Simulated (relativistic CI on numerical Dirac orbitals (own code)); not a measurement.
## Sensitivity of the levels of Pa⁵⁷⁺ to α and to the nuclear radius

These numbers are calculated, not measured: Dirac-Coulomb-Breit CI, separate exchange-only KLI orbitals for each configuration, derivatives by finite differences, unscaled Slater integrals, QED left out (own radial code, finite nucleus).

CI space (outside the closed core [Ar] 3d10): 4s²4p⁴, 4s4p⁵, 4s²4p³4d, 4p⁶, 4s²4p²4d², 4s²4p³4f, 4s4p⁴4d, 4s²4p²4f². Levels of other configurations are missing.

With x = (α/α₀)² − 1 an excitation energy changes as ω = ω₀ + qx; K = 2q/ω₀ is the relative enhancement. Terms are leading LS components, so labels can repeat. The field-shift factor is F = δν/δ⟨r²⟩ for the transition from the lowest level.

Lowest level 4s²4p⁴ ³P2.

```csv
Level,ω₀ (cm⁻¹),q (cm⁻¹),F (GHz/fm²)
4s²4p⁴ ¹S0,98694,4533,2.93
4s²4p³4d ³D°2,1775611,104700,69.9
4s²4p³4d ³P°0,1810690,105900,76.8
4s²4p³4d ³D°1,1819601,116600,33.8
4s²4p³4d ³F°3,1822072,108500,78.5
4s²4p³4d ³F°4,2268841,597400,111
4s²4p⁴ ³P1,2302914,3.199e+06,-1440
4s²4p³4d ³D°2,2320516,634000,-10.5
4s²4p⁴ ¹D2,2350413,3.193e+06,-1440
4s²4p³4d ³D°3,2440591,619400,100
4s²4p³4d ³D°1,2483129,625800,73.7
4s²4p²4d² ³F2,3549311,235100,78.1
4s4p⁵ ³P°2,3581819,3.481e+06,-11900
```

At this charge energies of transitions that change n are usually good to better than 1 %, and those within a shell (Δn = 0) to a few per cent.

Q: Which transition from the lowest level has the largest |K|?

A: 4s²4p⁴ ³P1 at 2302914 cm⁻¹, K = 2.78.
